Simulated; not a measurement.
## Ligand exchange: SiH2(SH)2 + In(SH)3 → SiH(SH)3 + InH(SH)2

Species: SiH2(SH)2, singlet; In(SH)3, singlet; SiH(SH)3, singlet; InH(SH)2, singlet. The partners trade H for SH: Si–H and In–SH bonds give way to Si–SH and In–H.

Shapes, held fixed at every level: PBE0-D4/def2-TZVP. Flexible molecules stand in one conformer, not always the lowest. Programs: an electronic-structure code. The zero-point and thermal change to 298 K, harmonic and unscaled (PBE0-D4/def2-TZVP), is -3.8 kJ/mol.

Task: Estimate ΔH(298 K) of this reaction.

Result: The highest level, CCSD(T)/def2-TZVPP, gives ΔH(298 K) = +25.9 kJ/mol; the levels span +10.0 to +32.9. The column of differences is taken from that level and isn't an error. No measured value is set beside it here. For atoms past krypton def2 sets carry core potentials with scalar relativity. Correlated rows may include outer-core shells of In, which these sets cover unevenly. Core time is wall time times threads, on shared x86 and Arm servers, and rough.

| level | kind | ΔH(298 K) (kJ/mol) | less CCSD(T)/def2-TZVPP | core time (sum over the molecules) |
| --- | --- | --- | --- | --- |
| SPW92/def2-TZVPP | LDA | +10.0 | -15.9 | 14 s |
| r2SCAN-D4/def2-TZVPP | meta-GGA | +19.6 | -6.3 | 50 s |
| wB97M-V/def2-TZVPP | range-separated hybrid | +19.3 | -6.6 | 2.1 min |
| wB97X-V/def2-TZVPP | range-separated hybrid | +21.2 | -4.7 | 88 s |
| B2PLYP/def2-TZVPP | double hybrid | +27.2 | +1.3 | 60 s |
| MP2/def2-TZVPP | perturbation theory | +25.9 | 0.0 | – |
| CCSD(T)/def2-SVP | coupled cluster or CI | +32.9 | +7.0 | 26 s |
| CCSD(T)/def2-TZVPP | coupled cluster or CI | +25.9 | 0.0 | 10 min |

Time and hardware: 32 timed runs behind this (inputs of 6 to 8 atoms) took 0.85 s to 4.6 min of wall time each (median 5.8 s), on 2 to 4 threads of AMD EPYC 7R13 or Intel Xeon Platinum 8488C (where recorded), plus one NVIDIA H100 GPU for one of the runs. Some hosts and some GPUs were shared with other jobs. The program was a development build.
